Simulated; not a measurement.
The same redistribution along the group O, S, Se.

Isolated molecules relaxed with PBE0-D4/def2-TZVP; ΔE leaves out vibrations. CCSD(T)/CBS adds triple-zeta CCSD(T) − MP2 to the extrapolated MP2 energy (def2 sets, frozen cores). Elements past krypton have def2 core potentials. For In, Se outer-core shells are correlated without core-valence functions, which leaves a few kJ/mol of doubt a bond. Scalar relativity is left out up to krypton. Each species was taken in one conformer, which may not be the lowest.

(1) Order these by ΔE at CCSD(T)/CBS, lowest first. (Estimate.)
A. `C[SiH](N)O` + `[F][InH][F]` → `C[SiH2]N` + `[OH][In]([F])[F]`
B. `C[SiH](N)[SeH]` + `[F][InH][F]` → `C[SiH2]N` + `[F][In]([F])[SeH]`
C. `C[SiH](N)S` + `[F][InH][F]` → `C[SiH2]N` + `[F][In]([F])[SH]`

Largest T1 diagnostic: 0.018, for `[OH][In]([F])[F]`.

## Answers

(1) B (-0.27 eV), C (-0.06 eV), A (+1.11 eV).

Wall-clock times of runs on species here: PBE0-D4/def2-TZVP vibrational analysis (6 runs), 32 s to 2.5 min each. They ran on 2 to 4 threads of various AMD EPYC and Arm Neoverse processors (where recorded). Some shared hosts; development build.
